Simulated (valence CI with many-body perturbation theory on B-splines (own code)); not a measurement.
Results of a calculation; reference values are marked as such.
**Hyperfine factors and g values of Md⁶⁸⁺**

Level of theory: configuration interaction combined with many-body perturbation theory (CI+MBPT): five valence electrons over a frozen Dirac-Fock core [Ar] 3d10, a basis of 9 s, 9 p, 8 d, 6 f, 3 g, 1 h functions for each j, with the one-electron correlation potential Σ1 (screened to all orders), the two-electron term Σ2, the three-electron term Σ3, Breit, model QED; selected single and double excitations, second order for the rest (own B-spline code, finite nucleus).

No measured spectrum was set against this ion. As an estimate, large intervals hold to a few tenths of a per cent, small ones and those within an open d or f shell to about a per cent. Among the levels kept, up to 540 cm⁻¹ of a level comes from second order outside the variational space, and about a tenth of that is noise between levels of different J, which matters for small intervals.

A/g_I is the dipole constant over the nuclear g factor μ/I (μ in nuclear magnetons, uniformly magnetised nucleus), B/Q the quadrupole constant per barn. Both hold the static response of the core; the bare values leave it out. Large factors of s and p1/2 electrons are usually good to 5 to 10 %; those of open d and f shells near neutrality can be off by tens of per cent, and small factors of p3/2, d and f electrons come from cancelling terms and can be off by a factor of two or in sign, in half-filled shells by more. B is blank for J = 1/2, where it vanishes, and for nearly pure S terms. Energies count from the lowest level.

Levels are named by their leading jj configuration (3d3/2^4 stands for four electrons in 3d with j = 3/2), which in mixed levels can hold well under half, so a name can repeat and another be missing. Letters in brackets count levels of one name in rising energy.

```tsv
Level	E (× 10³ cm⁻¹)	g	A/g_I (MHz)	A/g_I bare	B/Q (MHz/b)	B/Q bare
(4s^2 4p1/2^2 4p3/2) J=3/2	0.00	1.332	198000	190000	437000	427000
(4s^2 4p1/2^2 4d3/2) J=3/2	2054.7	0.783	105000	106000	81800	81100
(4s^2 4p1/2^2 4d5/2) J=5/2	2970.6	1.193	39600	40300	65200	64200
(4s^2 4p1/2 4p3/2^2) J=3/2	4114.3	1.457	-503000	-494000	19900	19400
(4s^2 4p1/2 4p3/2^2) J=5/2	4177.9	1.188	901000	878000	-1260	-1190
(4s^2 4p1/2 4p3/2^2) J=1/2	4266.1	0.649	3710000	3630000		
(4s^2 4p1/2^2 4f5/2) J=5/2	5196.4	0.845	20000	22300	10700	8430
(4s^2 4p1/2^2 4f7/2) J=7/2	5481.4	1.135	12500	13900	3480	-322
(4s 4p1/2^2 4p3/2^2) J=5/2	5551.7	1.459	2070000	2020000	56700	55400
(4s 4p1/2^2 4p3/2^2) J=1/2	5745.0	2.017	9380000	9140000		
(4s 4p1/2^2 4p3/2^2) J=3/2	5759.4	1.177	-1590000	-1550000	-38700	-37800
(4s^2 4p1/2 4p3/2 4d3/2) J=5/2 [a]	6153.1	0.959	675000	659000	-40500	-39000
(4s^2 4p1/2 4p3/2 4d3/2) J=3/2 [a]	6165.5	0.890	638000	624000	-261000	-255000
(4s^2 4p1/2 4p3/2 4d3/2) J=1/2 [a]	6165.6	0.191	1590000	1560000		
(4s^2 4p1/2 4p3/2 4d3/2) J=7/2	6222.8	1.012	659000	644000	506000	496000
(4s^2 4p1/2 4p3/2 4d3/2) J=5/2 [b]	6410.0	1.142	-140000	-137000	470000	459000
(4s^2 4p1/2 4p3/2 4d3/2) J=3/2 [b]	6441.0	1.188	11600	10200	36500	35000
(4s^2 4p1/2 4p3/2 4d3/2) J=1/2 [b]	6449.6	1.677	1430000	1380000		
(4s^2 4p1/2 4p3/2 4d5/2) J=7/2 [a]	6971.1	1.305	-302000	-295000	477000	467000
(4s^2 4p1/2 4p3/2 4d5/2) J=9/2	7046.1	1.178	500000	488000	496000	485000
(4s^2 4p1/2 4p3/2 4d5/2) J=3/2 [a]	7061.3	1.324	-668000	-651000	-175000	-171000
(4s^2 4p1/2 4p3/2 4d5/2) J=5/2 [a]	7085.5	1.107	734000	717000	-319000	-312000
(4s^2 4p1/2 4p3/2 4d5/2) J=5/2 [b]	7200.4	1.292	-346000	-338000	-5180	-4730
(4s^2 4p1/2 4p3/2 4d5/2) J=7/2 [b]	7222.2	1.134	602000	588000	-35300	-34000
(4s^2 4p1/2 4p3/2 4d5/2) J=3/2 [b]	7254.7	0.936	1170000	1140000	44200	43300
(4s^2 4p1/2 4p3/2 4d5/2) J=1/2	7270.5	1.215	-1230000	-1190000		
(4s 4p1/2^2 4p3/2 4d3/2) J=5/2 [a]	7580.9	1.242	1570000	1530000	147000	144000
(4s 4p1/2^2 4p3/2 4d3/2) J=3/2 [a]	7587.9	1.248	782000	761000	6180	5400
(4s 4p1/2^2 4p3/2 4d3/2) J=1/2 [a]	7592.6	2.297	5070000	4940000		
(4s 4p1/2^2 4p3/2 4d3/2) J=7/2	7650.1	1.220	1510000	1470000	497000	487000
(4s 4p1/2^2 4p3/2 4d3/2) J=3/2 [b]	7766.0	1.004	770000	751000	-235000	-230000
(4s 4p1/2^2 4p3/2 4d3/2) J=5/2 [b]	7826.9	0.924	-697000	-679000	299000	293000
(4s 4p1/2^2 4p3/2 4d3/2) J=1/2 [b]	7835.3	0.542	1580000	1540000		
(4s^2 4p1/2 4d3/2^2) J=5/2	8258.6	0.758	786000	770000	30500	29800
(4s 4p1/2^2 4p3/2 4d5/2) J=9/2	8383.0	1.332	1160000	1130000	499000	488000
(4s^2 4p3/2^3) J=3/2	8390.4	1.314	197000	189000	-457000	-446000
(4s^2 4p1/2 4d3/2^2) J=1/2	8490.8	0.643	3700000	3610000		
(4s 4p1/2^2 4p3/2 4d5/2) J=5/2 [a]	8503.8	1.365	1850000	1810000	-252000	-247000
(4s^2 4p1/2 4d3/2^2) J=3/2	8541.2	0.847	-694000	-673000	-40500	-39600
(4s 4p1/2^2 4p3/2 4d5/2) J=7/2 [a]	8563.4	1.258	577000	563000	268000	262000
```

Time and hardware: the run behind this needed 3.8 min of wall time on one thread of Intel Xeon Platinum 8488C (Sapphire Rapids). The host was shared with other jobs, which can slow a run.
